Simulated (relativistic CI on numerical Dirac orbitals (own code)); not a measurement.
Radial Dirac CI calculation of At3+.

Command:

```sh
python run_levels.py task.json out
```

Input:

```
atom At  Z=85  charge=3  electrons=82
nucleus A=210  rms_radius_fm=5.5391
hamiltonian dirac-coulomb  breit=off  qed=on  c_scale=1
orbitals kli  potential=per-configuration
slater_scale 1
correlation none
mixing on
grid step=0.0125 r_max=64.9
scf mixing=0.4 start=green max_iterations=150 tolerance=2e-08 node_fill=0.05
configurations
  [Xe] 4f14 5d10 6s2 6p2
  [Xe] 4f14 5d10 6s 6p3
  [Xe] 4f14 5d10 6s2 6p 6d
  [Xe] 4f14 5d10 6p4
  [Xe] 4f14 5d10 6s2 6d2
end
```

Output:

```
SCF 1: [Xe] 4f14 5d10 6s2 6p2
 iter      energy (Ha)   residual   last orbital (Ha)
    1    -22849.415302   3.67e+00     -2.29512
    2    -22902.550843   1.06e+00     -1.53819
    3    -22907.332759   2.76e-01     -1.31113
    4    -22907.624809   1.47e-01     -1.32681
    5    -22907.666663   9.82e-03     -1.30281
    6    -22907.665802   6.38e-03     -1.30136
    7    -22907.666769   6.29e-04     -1.30200
    8    -22907.666929   3.41e-04     -1.30213
    9    -22907.666879   5.97e-06     -1.30208
   10    -22907.666878   4.00e-06     -1.30208
   11    -22907.666879   9.54e-08     -1.30209
   12    -22907.666879   8.79e-09     -1.30209
SCF 2: [Xe] 4f14 5d10 6s 6p3
 iter      energy (Ha)   residual   last orbital (Ha)
    1    -22849.166589   3.65e+00     -2.29512
    2    -22902.020591   1.06e+00     -1.53373
    3    -22906.796185   2.77e-01     -1.30749
    4    -22907.082416   1.48e-01     -1.32609
    5    -22907.124412   9.26e-03     -1.30239
    6    -22907.123770   6.13e-03     -1.30123
    7    -22907.124631   6.96e-04     -1.30187
    8    -22907.124794   3.73e-04     -1.30203
    9    -22907.124743   7.08e-06     -1.30198
   10    -22907.124743   4.35e-06     -1.30198
   11    -22907.124743   9.57e-08     -1.30198
   12    -22907.124743   7.48e-09     -1.30198
SCF 3: [Xe] 4f14 5d10 6s2 6p 6d
 iter      energy (Ha)   residual   last orbital (Ha)
    1    -22849.303359   3.66e+00     -1.32423
    2    -22902.000477   1.06e+00     -0.88522
    3    -22906.762074   2.77e-01     -0.77110
    4    -22907.045942   1.50e-01     -0.77668
    5    -22907.087082   1.04e-02     -0.76506
    6    -22907.086299   5.55e-03     -0.76414
    7    -22907.087067   7.35e-04     -0.76441
    8    -22907.087232   3.25e-04     -0.76447
    9    -22907.087187   9.69e-06     -0.76445
   10    -22907.087187   5.18e-06     -0.76445
   11    -22907.087188   1.12e-07     -0.76445
   12    -22907.087188   7.60e-09     -0.76445
SCF 4: [Xe] 4f14 5d10 6p4
 iter      energy (Ha)   residual   last orbital (Ha)
    1    -22848.802958   3.64e+00     -2.29512
    2    -22901.400015   1.06e+00     -1.53089
    3    -22906.172238   2.78e-01     -1.30600
    4    -22906.452491   1.48e-01     -1.32659
    5    -22906.495159   9.24e-03     -1.30305
    6    -22906.494702   6.02e-03     -1.30188
    7    -22906.495468   7.91e-04     -1.30254
    8    -22906.495631   3.91e-04     -1.30272
    9    -22906.495582   7.99e-06     -1.30266
   10    -22906.495582   4.23e-06     -1.30267
   11    -22906.495582   1.05e-07     -1.30267
   12    -22906.495582   6.46e-09     -1.30267
SCF 5: [Xe] 4f14 5d10 6s2 6d2
 iter      energy (Ha)   residual   last orbital (Ha)
    1    -22849.146571   3.63e+00     -1.32423
    2    -22901.395924   1.06e+00     -0.89408
    3    -22906.150189   2.80e-01     -0.78942
    4    -22906.423382   1.56e-01     -0.80281
    5    -22906.466031   9.59e-03     -0.79230
    6    -22906.465518   4.76e-03     -0.79191
    7    -22906.466202   1.82e-04     -0.79219
    8    -22906.466260   2.14e-04     -0.79224
    9    -22906.466232   1.51e-05     -0.79222
   10    -22906.466233   4.46e-06     -0.79223
   11    -22906.466234   2.13e-07     -0.79223
   12    -22906.466234   6.27e-09     -0.79223
orbital energies (Ha): 5s -8.0487  5p1/2 -6.3201  5p3/2 -5.2382  5d3/2 -2.7757  5d5/2 -2.6329  6s -1.8783  6p1/2 -1.4512  6p3/2 -1.3021
configuration averages (Ha): Dirac-Coulomb, Breit, QED
  6s2 6p2                     -22907.666879    0.000000   19.514088
  6s 6p3                      -22907.124743    0.000000   19.511758
  6s2 6p 6d                   -22907.087188    0.000000   19.514010
  6p4                         -22906.495582    0.000000   19.509346
  6s2 6d2                     -22906.466234    0.000000   19.513918
levels: no., configuration, term, J, E (cm-1), weight
   1 6s2 6p2                3P   0                0.0  0.78
   2 6s2 6p2                3P   1            26872.0  0.99
   3 6s2 6p2                3P   2            33405.4  0.50
   4 6s2 6p2                1D   2            64448.3  0.50
   5 6s2 6p2                1S   0            75774.6  0.76
   6 6s 6p3                 5S*  2           105964.9  0.73
   7 6s 6p3                 3D*  1           126733.0  0.50
   8 6s 6p3                 3D*  2           132194.2  0.40
   9 6s2 6p 6d              3F*  2           137745.8  0.62
  10 6s 6p3                 3D*  3           141150.4  0.49
  11 6s2 6p 6d              3F*  3           155404.3  0.59
  12 6s 6p3                 3D*  2           156229.9  0.30
  13 6s 6p3                 3P*  0           157506.1  0.81
  14 6s 6p3                 3P*  1           159369.5  0.47
lowest total energy -22888.360865 Ha
end: converged
```

Against the reference input this run has: Breit term off. The reference run ends at -22860.203414 Ha with Breit and QED terms.

With so few configurations and no correlation, terms lie too far apart (by 10 to 50 % or more near neutrality), their order can be wrong, and levels of other configurations are missing.
